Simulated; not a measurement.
Reaction (formal exchange of groups at a B–H bond): `BNCO` + `ClCCCl` → `OCNBCl` + `CCCl`

Isolated molecules relaxed with PBE0-D4/def2-TZVP; ΔE leaves out vibrations. CCSD(T)/CBS adds triple-zeta CCSD(T) − MP2 to the extrapolated MP2 energy (def2 sets, frozen cores). This one scheme is used for every species. Functionals use def2-TZVPP. B3LYP here is the variant with VWN-RPA as its local correlation; programs differ in this. One conformer a species, not always the lowest.

```json
{"level": "PBE-D4", "ΔE (kJ/mol)": "-139.6", "difference from CCSD(T)/CBS": "0.4"}
{"level": "r2SCAN-D4", "ΔE (kJ/mol)": "-145.2", "difference from CCSD(T)/CBS": "-5.2"}
{"level": "B3LYP-D4", "ΔE (kJ/mol)": "-140.1", "difference from CCSD(T)/CBS": "-0.1"}
{"level": "ωB97X-V", "ΔE (kJ/mol)": "-139.7", "difference from CCSD(T)/CBS": "0.3"}
{"level": "ωB97M-V", "ΔE (kJ/mol)": "-141.4", "difference from CCSD(T)/CBS": "-1.4"}
{"level": "r2SCAN", "ΔE (kJ/mol)": "-145.0", "difference from CCSD(T)/CBS": "-5.0"}
{"level": "PBE0", "ΔE (kJ/mol)": "-141.9", "difference from CCSD(T)/CBS": "-1.9"}
{"level": "HF/def2-TZVPP", "ΔE (kJ/mol)": "-141.3", "difference from CCSD(T)/CBS": "-1.3"}
{"level": "SCS-MP2/def2-TZVPP", "ΔE (kJ/mol)": "-140.2", "difference from CCSD(T)/CBS": "-0.2"}
{"level": "CCSD/def2-TZVPP", "ΔE (kJ/mol)": "-141.4", "difference from CCSD(T)/CBS": "-1.4"}
{"level": "CCSD(T)/def2-TZVPP", "ΔE (kJ/mol)": "-140.8", "difference from CCSD(T)/CBS": "-0.8"}
{"level": "MP2/def2-QZVPP", "ΔE (kJ/mol)": "-144.4", "difference from CCSD(T)/CBS": "-4.4"}
{"level": "SCS-MP2/def2-QZVPP", "ΔE (kJ/mol)": "-140.0", "difference from CCSD(T)/CBS": "0.0"}
{"level": "HF/CBS(def2)", "ΔE (kJ/mol)": "-141.1", "difference from CCSD(T)/CBS": "-1.1"}
{"level": "MP2/CBS(def2)", "ΔE (kJ/mol)": "-144.2", "difference from CCSD(T)/CBS": "-4.2"}
{"level": "CCSD/CBS(def2)", "ΔE (kJ/mol)": "-140.6", "difference from CCSD(T)/CBS": "-0.6"}
{"level": "CCSD(T)/CBS", "ΔE (kJ/mol)": "-140.0", "difference from CCSD(T)/CBS": "0"}
```

Largest T1 diagnostic among the species: 0.012.

From PBE to PBE0 (25 % exact exchange), in def2-TZVPP and without D4, ΔE moves by −3.0 kJ/mol.

CCSD(T)/CBS has its own doubt, a few kJ/mol and more with outer-core shells, so smaller differences from it don't rank the levels.

Wall times of runs on species here (8 to 10 atoms): PBE-D4/def2-TZVPP single point (4 runs), 1.9 to 2.7 s each on 2 to 4 threads; B3LYP-D4/def2-TZVPP single point (4 runs), 2.8 to 4.3 s each on 2 to 4 threads; wB97X-V/def2-TZVPP single point (4 runs), 6 to 8.5 s each on 2 to 4 threads; CCSD(T)/def2-QZVPP single point, 18 s on one NVIDIA H100 GPU, with 2 threads; MP2/def2-QZVPP single point (3 runs), 12 to 22 s each on 2 to 4 threads; PBE0-D4/def2-TZVP vibrational analysis (2 runs), 66 s to 1.9 min each on 2 threads. They ran on various AMD EPYC and Arm Neoverse processors. The hosts and some GPUs were shared, so the times are rough. The program was a development build.
